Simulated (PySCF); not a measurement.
How methods differ on the ionisation energy of No(76+)

No(76+) [Ar] 3d8 [3d3/2^4 3d5/2^4, M_J = 4] → No(77+) [Ar] 3d7 [3d3/2^4 3d5/2^3, M_J = 9/2], as a difference of total energies. Calculation: PySCF 2.14, in an uncontracted even-tempered set (15 s from 30 bohr⁻², ratio 2.8; 13 p from 39 bohr⁻², ratio 2.8; 8 d from 39 bohr⁻², ratio 2.8; 3 f from 130 bohr⁻², ratio 3); the two-component X2C-1e Hamiltonian. Correlated levels: [Ne] frozen; the 70 highest virtual spinors dropped. "Screened" scales the spin-orbit matrix elements by Boettger's factors to mimic the two-electron term; Breit and QED terms are absent.

```csv
method,ionisation energy (eV)
GHF (spin-free),10189.4
GMP2 (spin-free),10190.7
GHF (screened spin-orbit),10064.2
GMP2 (screened spin-orbit),10065.4
```

Breit and QED terms and the two-electron picture change are absent.

The spin-free rows relax to the high-spin LS determinant and lack the spin-orbit shift.

The labels give the starting determinants; with spin-orbit coupling the two ends relaxed to ⟨J²⟩ = 20.00, ⟨L²⟩ = 13.67, ⟨S²⟩ = 1.93 and ⟨J²⟩ = 24.75, ⟨L²⟩ = 16.92, ⟨S²⟩ = 2.57.

For comparison: 10060 ± 110 eV (theoretical estimate listed by NIST; NIST Atomic Spectra Database, ionization energies).
